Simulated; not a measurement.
Reactions of C3H5BrO (`CC1OC1Br`).

Gas-phase electronic energies from the program, PBE0-D4/def2-TZVP geometries. CBS: MP2 limit from def2 TZ/QZ plus the TZ coupled-cluster correction, frozen cores. This one scheme is used for every species, atoms too. For atomizations the MP2-based limit and the directly extrapolated one differ by several kJ/mol either way, and by 10 to 25 for some Ge, Se and Sn compounds, so smaller differences from it don't rank the levels. Open shells (•) are unrestricted, without spin–orbit coupling. Spin–orbit coupling would lower the free atoms: a little for C, O; clearly for Br. Elements past krypton have def2 core potentials. For Br, In, Sb outer-core shells are correlated without core-valence functions, so the limit isn't a true one: a few kJ/mol of doubt a bond, and 10 to 20 or more in all where bonds break to atoms. Scalar relativity is left out up to krypton. One conformer a species, not always the lowest.

(1) Order these by ΔE at CCSD(T)/CBS, lowest first. (Estimate.)
A. `C[C@H]1O[C@@H]1Br` + `[CH3][In]([F])[SH]` → `C[S][In]([CH3])[F]` + `BrC1CO1`
B. `C[C@H]1O[C@@H]1Br` + H–F → `F[C@@H]1O[C@H]1Br` + CH₄
C. `C[C@H]1O[C@@H]1Br` + `[SbH3]` → `C[C@H]1O[C@@H]1[SbH2]` + HBr
D. `C[C@H]1O[C@@H]1Br` + `[OH][Al]([F])[F]` → `C[O][Al]([F])[F]` + `BrC1CO1`
E. `C[C@H]1O[C@@H]1Br` → `BrC1CO1` + `[CH2]` (triplet)
F. `C[C@H]1O[C@@H]1Br` + HCl → `C[C@H]1O[C@@H]1Cl` + HBr
G. `C[C@H]1O[C@@H]1Br` + H₂ → `BrC1CO1` + CH₄
H. `C[C@H]1O[C@@H]1Br` → Br• + 3 C• + 5 H• + O•

Largest T1 diagnostic: 0.014, for `[CH3][In]([F])[SH]`.

## Answers

(1) G (-0.47 eV), C (-0.21 eV), F (+0.05 eV), B (+0.39 eV), A (+0.49 eV), D (+0.88 eV), E (+4.74 eV), H (+39.87 eV).

Wall-clock times of runs on species here (2 to 12 atoms): PBE0-D4/def2-TZVP relaxation (16 runs), 0.15 to 36 s each; PBE0-D4/def2-TZVP vibrational analysis (15 runs), 0.15 s to 1.9 min each. They ran on 2 to 4 threads of various AMD EPYC, Arm Neoverse and Intel Xeon processors (where recorded). Some hosts were shared with other jobs. The program was a development build.
